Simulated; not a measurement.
Values are calculated unless marked as measured or tabulated.
Zn4+, configuration [Ne] 3s2 3p5 3d8 4f1 (not the ground configuration).

Level of theory: Dirac Kohn-Sham, LDA (Slater exchange, Perdew-Wang correlation), spin-unpolarised, spherical densities, point nucleus; open shells fill j = l - 1/2 first (a radial shooting solver on a logarithmic mesh with Libxc functionals).

Energy parts (eV):
total: -48530.293
kinetic: 49422.185
electron-nucleus: -115037.508
Hartree: 18877.021
exchange-correlation: -1791.991

Orbitals (lengths in bohr, moments of r in powers of bohr; <r^-3> diverges for s and p1/2; r(max) is where P^2 peaks):
orbital,occ.,eigenvalue (eV),r(max),<r^4>,<r^-3>
1s1/2,2,-9596.613,0.03296,0.00002997,-
2s1/2,2,-1244.978,0.1896,0.006352,-
2p1/2,2,-1108.674,0.1501,0.004513,-
2p3/2,4,-1084.812,0.1529,0.004780,769.5
3s1/2,2,-211.8216,0.5837,0.4149,-
3p1/2,2,-168.0026,0.5791,0.4975,-
3p3/2,3,-164.7000,0.5868,0.5241,107.3
3d3/2,4,-90.5552,0.5364,0.9278,12.37
3d5/2,4,-90.0885,0.5388,0.9436,12.09
4f5/2,1,-18.9884,3.043,257.9,0.06526
4f7/2,0,-18.9872,3.043,258.0,0.06521

The highest occupied level is 4f5/2 at -18.988 eV. The density falls to 0.001 e/bohr^3 at r = 4.22 bohr. Summed over all electrons, <r^2> = 22.60 bohr^2, which gives a Langevin (diamagnetic) susceptibility term of -17.9 x 10^-6 cm^3/mol.

Cost: the run behind this took 0.08 s of wall time on one thread (processor not recorded).
